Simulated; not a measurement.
Name a neutral molecule of C, N, Si and H with LUMO energy (ωB97M-V/def2-TZVPP) between 1.65 and 1.95 eV and size of the dipole moment (B3LYP/def2-TZVPP) between 0.70 and 1.00 D (PBE0-D4/def2-TZVP geometry).

`C=CCN[SiH3]` (1.91 eV, 0.97 D); `C=CN[SiH3]` (1.93 eV, 0.78 D); `C=CCN([SiH3])C=C` (1.87 eV, 0.86 D); `CN([SiH3])[SiH3]` (1.76 eV, 0.87 D). Other molecules can fit too; these were computed, each in one conformer that needn't be the lowest.

B3LYP here is the variant with VWN-RPA as its local correlation; programs differ in this.

Wall-clock times of runs on species here: PBE0-D4/def2-TZVP vibrational analysis (3 runs), 86 s to 4.2 min each. They ran on 2 to 4 threads of AMD EPYC 7R13 or Intel Xeon Platinum 8488C (where recorded), plus one NVIDIA H100 GPU for one of the runs. Some shared hosts and GPUs; development build.
